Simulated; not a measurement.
Reactions of AlClH2S2, SMILES `[SH][Al]([SH])[Cl]`.

Calculated with an electronic-structure code (gas phase, PBE0-D4/def2-TZVP geometries, no zero-point term in ΔE). CBS: MP2 limit from def2 TZ/QZ plus the TZ coupled-cluster correction, frozen cores. This one scheme is used for every species, atoms too. DFT in def2-TZVPP. B3LYP here is the variant with VWN-RPA as its local correlation; programs differ in this. Open shells (•) are unrestricted, without spin–orbit coupling. Spin–orbit coupling would lower the free atoms: a little for Cl. Bonds to Br are less sure, by a few kJ/mol each and by 10 to 20 or more in all where they break to atoms, as the def2 sets lack core-valence functions. Scalar relativity is left out up to krypton. One conformer a species, not always the lowest.

| reaction | CCSD(T)/CBS(def2) (kJ/mol) |
| --- | --- |
| `[SH][Al]([SH])[Cl]` + `C=NCF` → `[F][Al]([SH])[Cl]` + `C=NCS` | -81 |
| `[SH][Al]([SH])[Cl]` → `[SH][Al][SH]`• + Cl• | ? |
| `[SH][Al]([SH])[Cl]` + `O[SiH3]` → `[SiH3][O][Al]([SH])[SH]` + HCl | ? |
| `[SH][Al]([SH])[Cl]` + `Oc1cccc2ccccc12` → `[OH][Al]([SH])[SH]` + `Clc1cccc2ccccc12` | 18 |
| `[SH][Al]([SH])[Cl]` + HBr → `[SH][Al]([SH])[Br]` + HCl | 0 |
| `[SH][Al]([SH])[Cl]` + NH₃ → `[NH2][Al]([SH])[SH]` + HCl | 75 |
| `[SH][Al]([SH])[Cl]` + NH₃ → `[NH2][Al]([SH])[Cl]` + H₂S | 22 |
| `[SH][Al]([SH])[Cl]` + CH₄ → `[CH3][Al]([SH])[Cl]` + H₂S | 110 |
| `[SH][Al]([SH])[Cl]` + H₂O → `[OH][Al]([SH])[Cl]` + H₂S | -21 |
| `[SH][Al]([SH])[Cl]` + `O[SiH3]` → `[SiH3][O][Al]([SH])[Cl]` + H₂S | ? |

Problem. Fill in the missing values. (An estimate is asked.)

Solution. The program gave: `[SH][Al]([SH])[Cl]` → `[SH][Al][SH]`• + Cl•: +501.6 kJ/mol; `[SH][Al]([SH])[Cl]` + `O[SiH3]` → `[SiH3][O][Al]([SH])[SH]` + HCl: +3.1 kJ/mol; `[SH][Al]([SH])[Cl]` + `O[SiH3]` → `[SiH3][O][Al]([SH])[Cl]` + H₂S: -46.6 kJ/mol.

Largest T1 diagnostic: 0.015, for `[SH][Al][SH]`•.

Wall times of runs on species here (2 to 19 atoms): PBE0-D4/def2-TZVPP single point (22 runs), 0.2 to 22 s each on 2 to 4 threads, plus one NVIDIA H100 GPU for 2 of the runs; PBE0-D4/def2-TZVP vibrational analysis (20 runs), 0.8 s to 2.8 min each on 2 to 4 threads. They ran on various AMD EPYC and Arm Neoverse processors (where recorded). Some hosts and some GPUs were shared with other jobs. The program was a development build.
